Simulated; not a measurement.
Mean bond length (Å) of eight compounds of closed-shell metals: PBE-D3(BJ) beside B3LYP-D3(BJ), computed with an electronic-structure code for isolated molecules in the bases named; differences from unrounded values. The eight are the first of their class met in an unordered collection, after screening for sound electronic states; none was chosen by its value. Each level has its own optimised geometry.

```csv
molecule,basis,B3LYP-D3(BJ),PBE-D3(BJ),difference
"Ga(F)2(OSiH3) (F2GaH3OSi), SMILES [F][Ga]([F])[O][SiH3]",def2-SVP,1.625,1.639,0.014
"Al(F)(OH)2(OH2) (AlFH4O3), SMILES O.[F][Al]([OH])[OH] (of its parts, which are bonded in the computed structure), neutral, multiplicity 1",def2-SVP,1.371,1.384,0.013
"Al(H)(OH)(nPr) (C3H9AlO), SMILES CC[CH2][AlH][OH]",def2-SVP,1.309,1.317,0.008
"Al(F)2(SMe) (CH₃AlF₂S), SMILES [Al]([F])([S]C)[F]",def2-SVP,1.516,1.525,0.008
"Zn(Me)(OMe) (C₂H₆OZn), SMILES [Zn]([CH3])[O]C",def2-SVP,1.305,1.311,0.006
"AlFH5NO2Si, SMILES [SiH2](F)[NH][Al]([OH])[OH]",def2-SVP,1.445,1.456,0.011
"Ga(H)(F)(OMe) (CH4FGaO), SMILES C[O][GaH][F]",def2-SVP,1.401,1.410,0.010
"Al(Cl)3(OH2) (AlCl3H2O), SMILES O.[Cl][Al]([Cl])[Cl] (of its parts, which are bonded in the computed structure), neutral, multiplicity 1",def2-SVP,1.712,1.722,0.010
```

PBE-D3(BJ) lies below B3LYP-D3(BJ) in 0 and above it in 8 of the eight; the mean signed difference is 0.010 and the largest 0.014 Å.
